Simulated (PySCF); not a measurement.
CH4AlCl2N. Atoms are numbered in the order given.

```xyz
9

Al     0.0810    -0.1538     0.0000
Cl     0.7337    -2.1472     0.0000
Cl    -1.9700     0.2932     0.0000
N      1.2567     1.1551     0.0000
C      1.0170     2.5904     0.0000
H      2.2472     0.9236     0.0000
H      1.4415     3.0873    -0.8918
H      1.4415     3.0873     0.8918
H     -0.0652     2.7912     0.0000
```
Charge 0, spin multiplicity 1.

Geometry optimised at B3LYP-D3(BJ)/def2-SVP. The structure was generated by enumeration; whether it is a known compound was not checked. Other conformers were not sampled.

Method: HF/def2-TZVP in PySCF.

Atomic charges (e):

| atom | Mulliken | meta-Löwdin | IAO | Löwdin |
|---|---|---|---|---|
| Al1 | 0.83 | 1.03 | 1.18 | -0.58 |
| Cl2 | (withheld) | -0.37 | -0.39 | 0.27 |
| Cl3 | (withheld) | -0.37 | -0.40 | 0.27 |
| N4 | -0.55 | -0.66 | -0.79 | -0.14 |
| C5 | (withheld) | -0.14 | -0.21 | -0.31 |
| H6 | (withheld) | 0.23 | 0.26 | 0.18 |
| H7 | 0.11 | 0.09 | 0.11 | 0.10 |
| H8 | 0.11 | 0.09 | 0.11 | 0.10 |
| H9 | 0.12 | 0.10 | 0.12 | 0.11 |

Problem. Complete the blanks. (Estimate from the structure and the level; the computed values follow.)

Solution. 
- Cl2, Mulliken: -0.32
- Cl3, Mulliken: -0.33
- C5, Mulliken: -0.19
- H6, Mulliken: 0.23
